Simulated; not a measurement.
Reactions of CH6AlFGe, SMILES `F[CH2][AlH][GeH3]`.

Gas-phase electronic energies from the program, PBE0-D4/def2-TZVP geometries. CCSD(T)/CBS adds triple-zeta CCSD(T) − MP2 to the extrapolated MP2 energy (def2 sets, frozen cores). Functionals use def2-TZVPP. Elements past krypton have def2 core potentials. For Br, Ge, I, In outer-core shells are correlated without core-valence functions, which leaves a few kJ/mol of doubt a bond. Scalar relativity is left out up to krypton. One conformer a species, not always the lowest.

```json
{"reaction": "`F[CH2][AlH][GeH3]` + `CCI` → `F[CH2][AlH][I]` + `C[CH2][GeH3]`", "r2SCAN-D4 (eV)": "-1.53", "CCSD(T)/CBS(def2) (eV)": "-1.54"}
{"reaction": "`F[CH2][AlH][GeH3]` + `[SiH3][SiH2]S` → `[SiH3][SiH2][S][GeH3]` + `F[CH2][AlH2]`", "r2SCAN-D4 (eV)": "-0.16", "CCSD(T)/CBS(def2) (eV)": "-0.20"}
{"reaction": "`F[CH2][AlH][GeH3]` + `COCS[SiH3]` → `C[O][AlH][CH2]F` + `[SiH3]S[CH2][GeH3]`", "r2SCAN-D4 (eV)": "-1.51", "CCSD(T)/CBS(def2) (eV)": "-1.63"}
{"reaction": "`F[CH2][AlH][GeH3]` + `F[SiH2][AlH2]` → `F[SiH]([AlH2])[GeH3]` + `F[CH2][AlH2]`", "r2SCAN-D4 (eV)": "0.14", "CCSD(T)/CBS(def2) (eV)": "0.16"}
{"reaction": "`F[CH2][AlH][GeH3]` + `N[SiH2]I` → `N[SiH2][GeH3]` + `F[CH2][AlH][I]`", "r2SCAN-D4 (eV)": "-0.43", "CCSD(T)/CBS(def2) (eV)": "-0.44"}
{"reaction": "`F[CH2][AlH][GeH3]` + `NB(N)O` → `NB(O)NCF` + `[AlH2][GeH3]`", "r2SCAN-D4 (eV)": "0.07", "CCSD(T)/CBS(def2) (eV)": "0.10"}
{"reaction": "`F[CH2][AlH][GeH3]` + `N[SiH]([SiH3])Br` → `[SiH3][AlH][GeH3]` + `N[SiH](Br)CF`", "r2SCAN-D4 (eV)": "-0.16", "CCSD(T)/CBS(def2) (eV)": "-0.16"}
{"reaction": "`F[CH2][AlH][GeH3]` + `[CH3][In]([F])[Cl]` → `[F][In]([Cl])[GeH3]` + `[CH3][AlH][CH2]F`", "r2SCAN-D4 (eV)": "-0.46", "CCSD(T)/CBS(def2) (eV)": "-0.43"}
{"reaction": "`F[CH2][AlH][GeH3]` + `BO[SiH2]Br` → `F[CH2][AlH][Br]` + `BO[SiH2][GeH3]`", "r2SCAN-D4 (eV)": "-0.55", "CCSD(T)/CBS(def2) (eV)": "-0.52"}
{"reaction": "`F[CH2][AlH][GeH3]` + `OPO` → `O[P](O)[GeH3]` + `F[CH2][AlH2]`", "r2SCAN-D4 (eV)": "0.28", "CCSD(T)/CBS(def2) (eV)": "0.32"}
```

Largest T1 diagnostic: 0.014, for `[F][In]([Cl])[GeH3]`.

Wall-clock times of runs on species here (6 to 13 atoms): PBE0-D4/def2-TZVPP single point (28 runs), 1.1 to 13 s each; r2SCAN-D4/def2-TZVPP single point (28 runs), 1.9 to 17 s each; PBE0-D4/def2-TZVP relaxation (28 runs), 3.8 s to 1.7 min each; CCSD(T)/def2-TZVPP single point (28 runs), 8 s to 5 min each; PBE0-D4/def2-TZVP vibrational analysis (22 runs), 31 s to 7.1 min each. They ran on 2 to 4 threads of various AMD EPYC, Arm Neoverse and Intel Xeon processors (where recorded). Some hosts were shared with other jobs. The program was a development build.
